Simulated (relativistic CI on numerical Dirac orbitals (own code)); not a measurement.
## Energy levels of U XLIV

Calculated at this level of theory: Dirac-Coulomb-Breit CI, KLI orbitals optimised for each configuration, model QED, unscaled Slater integrals (own radial code, finite nucleus).

Configuration list (outside the closed core [Ar] 3d10): 4s²4p⁶4d¹⁰4f³, 4s²4p⁶4d⁹4f⁴, 4s²4p⁶4d¹⁰4f²5s, 4s²4p⁵4d¹⁰4f⁴, 4s²4p⁶4d¹⁰4f²5p, 4s²4p⁶4d¹⁰4f5s², 4s4p⁶4d¹⁰4f⁴, 4s²4p⁴4d¹⁰4f⁵, 4s²4p⁶4d¹⁰4f5s5p, 4s²4p⁶4d¹⁰4f²5d, 4s²4p⁶4d⁹4f³5s, 4s²4p⁶4d¹⁰4f5p², 4s²4p⁶4d¹⁰4f5s5d, 4s²4p⁶4d⁹4f²5s², 4s²4p⁶4d¹⁰4f²5f, 4s²4p⁶4d⁹4f³5p, 4s²4p⁶4d¹⁰4f5p5d, 4p⁶4d¹⁰4f⁵, 4s²4p⁶4d¹⁰4f²5g, 4s²4p⁶4d¹⁰4f²6s, 4s²4p⁶4d¹⁰4f5d², 4s²4p⁶4d¹⁰4f²6p, 4s²4p⁵4d¹⁰4f³5s, 4s²4p⁵4d¹⁰4f²5s², 4s²4p⁶4d¹⁰4f²6d, 4s²4p⁶4d¹⁰4f²6g, 4s²4p⁶4d¹⁰4f²7s, 4s4p⁶4d¹⁰4f²5s², 4p⁶4d¹⁰4f⁴5s. Levels of other configurations are missing.

The lowest level is 4s²4p⁶4d¹⁰4f³ ⁴I°9/2, with 64 % of that term; Hund's rules for 4s²4p⁶4d¹⁰4f³ give ⁴I° with J = 9/2, in agreement.

| No. | Configuration | Term | J | E (cm⁻¹) | % | Landé g |
| --- | --- | --- | --- | --- | --- | --- |
| 1 | 4s²4p⁶4d¹⁰4f³ | ⁴I° | 9/2 | 0 | 64 | 0.799 |
| 2 | 4s²4p⁶4d¹⁰4f³ | ²D° | 3/2 | 60687 | 40 | 0.770 |
| 3 | 4s²4p⁶4d¹⁰4f³ | ⁴G° | 5/2 | 97312 | 46 | 0.786 |
| 4 | 4s²4p⁶4d¹⁰4f³ | ⁴I° | 11/2 | 101423 | 89 | 0.974 |
| 5 | 4s²4p⁶4d¹⁰4f³ | ²G° | 9/2 | 134673 | 35 | 0.997 |
| 6 | 4s²4p⁶4d¹⁰4f³ | ⁴I° | 13/2 | 150335 | 48 | 1.022 |
| 7 | 4s²4p⁶4d¹⁰4f³ | ⁴F° | 5/2 | 156389 | 64 | 0.974 |
| 8 | 4s²4p⁶4d¹⁰4f³ | ⁴S° | 3/2 | 158625 | 40 | 1.318 |
| 9 | 4s²4p⁶4d¹⁰4f³ | ²G° | 7/2 | 159242 | 54 | 0.999 |
| 10 | 4s²4p⁶4d¹⁰4f³ | ²K° | 15/2 | 179814 | 44 | 1.047 |
| 11 | 4s²4p⁶4d¹⁰4f³ | ⁴G° | 7/2 | 184664 | 63 | 1.058 |
| 12 | 4s²4p⁶4d¹⁰4f³ | ⁴D° | 1/2 | 205768 | 59 | 0.264 |
| 13 | 4s²4p⁶4d¹⁰4f³ | ²H° | 11/2 | 206680 | 41 | 1.051 |
| 14 | 4s²4p⁶4d¹⁰4f³ | ⁴D° | 3/2 | 207077 | 43 | 1.061 |
| 15 | 4s²4p⁶4d¹⁰4f³ | ⁴D° | 5/2 | 207511 | 39 | 1.114 |
| 16 | 4s²4p⁶4d¹⁰4f³ | ²H° | 9/2 | 220924 | 30 | 1.105 |
| 17 | 4s²4p⁶4d¹⁰4f³ | ⁴I° | 13/2 | 232739 | 52 | 1.023 |
| 18 | 4s²4p⁶4d¹⁰4f³ | ²H° | 9/2 | 261334 | 40 | 1.071 |
| 19 | 4s²4p⁶4d¹⁰4f³ | ⁴I° | 15/2 | 266743 | 51 | 1.070 |
| 20 | 4s²4p⁶4d¹⁰4f³ | ⁴F° | 7/2 | 268193 | 48 | 1.067 |
| 21 | 4s²4p⁶4d¹⁰4f³ | ²H° | 11/2 | 270879 | 73 | 1.075 |
| 22 | 4s²4p⁶4d¹⁰4f³ | ⁴S° | 3/2 | 280518 | 35 | 1.256 |
| 23 | 4s²4p⁶4d¹⁰4f³ | ²D° | 5/2 | 297184 | 71 | 1.175 |
| 24 | 4s²4p⁶4d¹⁰4f³ | ⁴D° | 7/2 | 302320 | 71 | 1.310 |
| 25 | 4s²4p⁶4d¹⁰4f³ | ²H° | 9/2 | 303556 | 47 | 1.062 |
| 26 | 4s²4p⁶4d¹⁰4f³ | ⁴G° | 11/2 | 311566 | 43 | 1.105 |
| 27 | 4s²4p⁶4d¹⁰4f³ | ²P° | 1/2 | 313874 | 59 | 0.386 |
| 28 | 4s²4p⁶4d¹⁰4f³ | ²I° | 13/2 | 320201 | 88 | 1.054 |
| 29 | 4s²4p⁶4d¹⁰4f³ | ²L° | 17/2 | 327172 | 100 | 1.053 |
| 30 | 4s²4p⁶4d¹⁰4f³ | ²D° | 3/2 | 330824 | 47 | 1.005 |

Energies count from the lowest computed level; ° marks odd parity.

The mean weight of the leading LS term, summed over parents, in these 30 levels is 54 %, and that of the leading jj configuration (from the same eigenvectors) 91 %, so the LS labels are nominal.

At this charge energies of transitions that change n are usually good to better than 1 %, and those within a shell (Δn = 0) to a few per cent.

LS names give the leading component of a level, which can be under half, so a name can repeat, a term be missing and a line seem to break the LS rules.

Cost: the run behind this took 19 s of wall time on one thread (processor not recorded).
